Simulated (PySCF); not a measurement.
Isomers of C8H12, one GFN2-xTB conformer each. Single-point energies are computed at PBE0/pcSseg-1 (PySCF, gas phase, no added dispersion term), electronic only.

| SMILES | GFN2-xTB relative energy (kJ/mol) |
| --- | --- |
| CC(C)C1=CCC=C1 | 0.0 |
| CC[C@@H]1[C@H]2C[C@@H]3[C@H]2[C@@H]31 | 80.3 |
| C=CCC(=C)/C=C\C | 156.8 |
| C=C(CC)[C@H]1[C@@H]2C[C@@H]21 | 190.0 |

Conformers: `[CH3:1][CH:2]([CH3:3])[C:4]1=[CH:5][CH2:6][CH:7]=[CH:8]1` with C1–C2–C4–C5 116°; `[CH3:1][CH2:2][C@@H:3]1[C@H:4]2[CH2:5][C@@H:6]3[C@H:7]2[C@H:8]13` with C1–C2–C3–C4 -77°; `[CH2:1]=[CH:2][CH2:3][C:4](=[CH2:5])/[CH:6]=[CH:7]\[CH3:8]` with C1–C2–C3–C4 -123°, C2–C3–C4–C5 32°, C3–C4–C6–C7 -29°; `[CH2:1]=[C:2]([CH2:3][CH3:4])[C@H:5]1[C@@H:6]2[CH2:7][C@H:8]12` with C1–C2–C3–C4 -117°, C1–C2–C5–C6 -116°.

Q: What does PBE0/pcSseg-1 give for the same structures?

A: 
```json
{"SMILES": "CC(C)C1=CCC=C1", "PBE0/pcSseg-1 E (Eh)": "-311.62362", "PBE0/pcSseg-1 (kJ/mol)": "0.0", "GFN2-xTB (kJ/mol)": "0.0", "point group": "near Cs"}
{"SMILES": "C=CCC(=C)/C=C\\C", "PBE0/pcSseg-1 E (Eh)": "-311.57890", "PBE0/pcSseg-1 (kJ/mol)": "117.4", "GFN2-xTB (kJ/mol)": "156.8", "point group": "C1"}
{"SMILES": "CC[C@@H]1[C@H]2C[C@@H]3[C@H]2[C@@H]31", "PBE0/pcSseg-1 E (Eh)": "-311.56505", "PBE0/pcSseg-1 (kJ/mol)": "153.8", "GFN2-xTB (kJ/mol)": "80.3", "point group": "C1"}
{"SMILES": "C=C(CC)[C@H]1[C@@H]2C[C@@H]21", "PBE0/pcSseg-1 E (Eh)": "-311.55148", "PBE0/pcSseg-1 (kJ/mol)": "189.4", "GFN2-xTB (kJ/mol)": "190.0", "point group": "C1"}
```

Both levels put the same isomer lowest; measured from each level's own lowest isomer, the values differ by up to 73.5 kJ/mol (CC[C@@H]1[C@H]2C[C@@H]3[C@H]2[C@@H]31: 80.3 against 153.8). As drawn, the highest has a three-membered ring, which the lowest lacks.

Q: Which frontier levels, dipoles and rotational constants go with these structures?

A: 
| SMILES | HOMO (eV, PBE0/pcSseg-1) | LUMO (eV) | dipole (D) | A, B, C (MHz) |
| --- | --- | --- | --- | --- |
| CC(C)C1=CCC=C1 | -6.18 | -0.31 | 0.27 | 4143, 1344, 1303 |
| C=CCC(=C)/C=C\C | -6.47 | -0.57 | 0.63 | 3520, 1183, 938.5 |
| CC[C@@H]1[C@H]2C[C@@H]3[C@H]2[C@@H]31 | -7.11 | 1.65 | 0.24 | 4946, 1551, 1397 |
| C=C(CC)[C@H]1[C@@H]2C[C@@H]21 | -7.02 | 0.42 | 0.63 | 3624, 1437, 1148 |

Timing: 4 timed runs behind this (PBE0/pcSseg-1 NMR shielding; inputs of 20 atoms) took 26 to 57 s of wall time each, on one thread of various AMD EPYC, Arm Neoverse and Intel Xeon processors (where recorded). Some hosts were shared with other jobs, which can slow a run.
